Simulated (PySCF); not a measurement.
Core levels of SMILES B[O][GeH3], BGeH$_{5}$O

Structure with atom numbers: `[BH2:1][O:2][GeH3:3]`. Hydrogens are named by the atom that carries them.

Calculated values (PySCF integrals, density fitting): core levels, PBE0/pcJ-1 (dyall-v2z on Ge), gas phase, finite nuclei, structure from PBE0-D3(BJ)/def2-SVP.

Spinor energies are not binding energies: they lack relaxation and carry the functional's self-interaction error, while the splittings of deep shells compare well with spectra.

**Question.** List the spinor energies −ε of Ge3 between 25 eV and 9 keV with their spin–orbit splittings (two-component X2C with spin–orbit coupling (screened-nuclear two-electron part)).

**Answer.** 
| shell | −ε (eV) | splitting (eV) |
| --- | --- | --- |
| 2s | 1391.7 |  |
| 2p1/2 | 1236.4 | 31.76 |
| 2p3/2 | 1204.6 |  |
| 3s | 177.20 |  |
| 3p1/2 | 125.59 | 4.34 |
| 3p3/2 | 121.25 |  |
| 3d3/2 | 33.83 | 0.59 |
| 3d5/2 | 33.24 |  |

**Question.** What binding energies does ΔSCF with one localised hole give?

**Answer.** 
| atom | line | binding energy (eV) | −ε less binding energy (eV) | partner line (eV) |
| --- | --- | --- | --- | --- |
| Ge3 | 2p3/2 | 1221.80 | -17.16 | 2p1/2 1253.56 |

−ε falls short of the binding energy where the functional's self-interaction lifts the orbital by more than relaxation lowers the ion. The partner line adds the orbital splitting. Absolute values are off by a few eV, shifts between compounds are better.

Cost: the PySCF run behind this (8 atoms in its input) needed 24 s on one thread of Arm Neoverse V2, with a peak memory of 0.94 GiB. The host was shared with other jobs.
